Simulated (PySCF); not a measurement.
Field gradients at the hydrogen positions

Compound: C₆H₅F₅O.
Structure used (GFN2-xTB), in Å, numbered top down from 1:
```xyz
17
C6H5F5O angstrom
O     -3.4575   -0.5040    0.7355
C     -2.4388   -0.2531    0.2109
F     -2.4201    0.1771   -1.0867
C     -1.0286   -0.3170    0.7322
F     -1.0718   -0.7427    2.0311
C     -0.1939    0.9625    0.5064
C      0.5937    0.2394   -0.6003
C      2.1044    0.3215   -0.4888
F      2.5505   -0.0509    0.7179
F      2.5504    1.5681   -0.6961
F      2.7150   -0.4654   -1.3851
C     -0.0394   -1.0942   -0.1646
H      0.4085    1.1787    1.3869
H     -0.7424    1.8512    0.2069
H      0.3148    0.5465   -1.6091
H     -0.4761   -1.7016   -0.9530
H      0.6243   -1.7039    0.4462
```

Level: PBE0/pcSseg-1 (PySCF, non-relativistic); Q(2H) = 0.00286 b; rigid geometry, the same for H and D, with no vibrational averaging.

Problem. What are Vzz, η and χzz (234.96 MHz × Q × Vzz) at all hydrogens?

Solution. 
| atom | bonded to | bond length (Å) | Vzz (au) | η | χzz (kHz) |
| --- | --- | --- | --- | --- | --- |
| H13 | C6 | 1.089 | 0.3035 | 0.01 | 204 |
| H14 | C6 | 1.086 | 0.3103 | 0.03 | 209 |
| H15 | C7 | 1.091 | 0.2974 | 0.05 | 200 |
| H16 | C12 | 1.087 | 0.3096 | 0.03 | 208 |
| H17 | C12 | 1.089 | 0.3033 | 0.01 | 204 |

Problem. Give the 2H NMR doublet splittings at H17 for a magnetic field along the z, y and x axes of the gradient: 3χ/2, 3χ(1 + η)/4, 3χ(1 − η)/4.

Solution. With |χ| = 203.8 kHz and η = 0.013: 306, 155 and 151 kHz, to first order and without motion.

Geometry: GFN2-xTB, one conformer, isolated molecule. GFN2-xTB bond lengths can be off by several hundredths of an ångström, more for odd bonds, and the gradients follow them. With a basis this small, the couplings can be 20 % off.

The PBE0/pcSseg-1 NMR shielding run behind this (17 atoms in its input) took 2.1 min of wall time on one thread (processor not recorded).
